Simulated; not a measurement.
Isolated molecules relaxed with PBE0-D4/def2-TZVP; ΔE leaves out vibrations. CBS: MP2 limit from def2 TZ/QZ plus the TZ coupled-cluster correction, frozen cores. This one scheme is used for every species. DFT in def2-TZVPP. One conformer a species, not always the lowest.

`C[SiH](Cl)C#CO` → `C#CO` + `C[Si]Cl`  (silylene formation by 1,1-elimination)

CCSD(T)/CBS gives +2.52 eV.

Task: Another level gave +2.52 eV. Which?
A. PBE0/def2-TZVPP
B. ωB97M-V/def2-TZVPP
C. PBE0-D4/def2-TZVPP
D. MP2/def2-TZVPP

Result: A. PBE0 2.52, PBE0-D4 2.60, MP2/def2-TZVPP 2.71, ωB97M-V 2.44 eV.

Largest T1 diagnostic among the species: 0.013.

In def2-TZVPP, CCSD(T) changes the Hartree–Fock value by +0.04 eV (the triples alone add +0.03 eV) and MP2 changes it by +0.26 eV. From PBE to PBE0 (25 % exact exchange), in def2-TZVPP and without D4, ΔE moves by +0.16 eV.

CCSD(T)/CBS has its own doubt, a few kJ/mol and more with outer-core shells, so smaller differences from it don't rank the levels.

Wall-clock times of runs on species here: PBE0-D4/def2-TZVP vibrational analysis (2 runs), 10 to 89 s each. They ran on 2 to 4 threads of Arm Neoverse V2 (where recorded). Some shared hosts; development build.
